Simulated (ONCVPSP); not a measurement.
**PBE ONCV dataset for Al (Z = 13), scalar-relativistic all-electron reference.**

ONCVPSP 4.0.1 input, shortened (lines: element, Z, core and valence counts, functional; n l f; lmax; l rc ep ncon nbas qcut; lloc lpopt rc5 dvloc0; l nproj debl; icmod fcfact rcfact), PBE, scalar-relativistic:

```
  Al 13.00    3    1        4      upf
    1    0    2.00
    2    0    2.00
    2    1    6.00
    3    0    1.00
    2
    0    1.40    0.00    4    8    5.80
    1    1.10    0.15    4    8    8.90
    2    1.10    0.23    5    8    8.00
    2    5    1.10    0.00
    0    1    3.30
    1    2    2.80
    2    0    4.00
    0    0.00    0.00
```

All-electron outer shells of the reference configuration (PBE, scalar-relativistic, ld1.x):

| shell | level (eV) | outermost node (bohr) | outermost maximum (bohr) |
| --- | --- | --- | --- |
| 2p | -90.26 | – | 0.43 |
| 3s | -23.75 | 0.79 | 1.91 |

(1) Is a potential produced?

Results:

(1) No. ONCVPSP 4.0.1 stopped with "optimize: ERROR ps0norm > uunorm, code will stop": the continuity conditions at rc already need more norm inside rc than the all-electron wave has, so norm conservation cannot be met. It happened in the s channel.

The ONCVPSP run behind this lasted 0.4 s of wall time on one thread (processor not recorded).
